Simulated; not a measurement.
Wavefunction ladder for CH$_{9}$BSSi$_{2}$, SMILES `B[SiH](S)[SiH2]C`

| atom | x (Å) | y (Å) | z (Å) |
| --- | --- | --- | --- |
| B1 | 1.310 | 0.077 | -1.961 |
| Si2 | -0.061 | 1.117 | -0.966 |
| S3 | -2.105 | 0.705 | -1.532 |
| Si4 | 0.233 | 0.510 | 1.297 |
| C5 | -0.445 | -1.215 | 1.582 |
| H6 | 1.079 | -1.027 | -2.362 |
| H7 | 2.426 | 0.492 | -2.069 |
| H8 | 0.069 | 2.594 | -1.094 |
| H9 | -1.919 | -0.623 | -1.622 |
| H10 | -0.502 | 1.503 | 2.130 |
| H11 | 1.674 | 0.574 | 1.674 |
| H12 | -0.370 | -1.492 | 2.636 |
| H13 | 0.106 | -1.955 | 0.996 |
| H14 | -1.496 | -1.260 | 1.291 |

Charge 0, multiplicity 1. The structure was optimised at the PBE0-D4/def2-TZVP level. It is one conformer, not always the lowest. Frozen core, restricted reference. CBS rows extrapolate triple and quadruple zeta; past MP2 they add the triple-zeta difference.

```
     basis      HF (Eh)  MP2 corr.  CCSD corr.    (T)  CCSD(T) total
def2-TZVPP            ?   -0.70557           ?      ?              ?
def2-QZVPP  -1043.28202   -0.75750           –      –              –
 CBS(def2)            ?   -0.79598    -0.87799  as TZ              ?
```

Q: Fill in the withheld values. (Estimate.)

A: the program gave: def2-TZVPP HF (Eh): -1043.25001; def2-TZVPP CCSD corr.: -0.78758; def2-TZVPP (T): -0.03186; def2-TZVPP CCSD(T) total: -1044.06945; CBS(def2) HF (Eh): -1043.28643; CBS(def2) CCSD(T) total: -1044.19628.

Wall times of runs on this molecule (14 atoms): PBE0-D4/def2-TZVPP single point, 5.5 s; MP2/def2-QZVPP single point, 44 s; PBE0-D4/def2-TZVP relaxation, 64 s; CCSD(T)/def2-TZVPP single point, 19 min. They ran on 4 threads of Arm Neoverse V1. The hosts were shared, so the times are rough. The program was a development build.
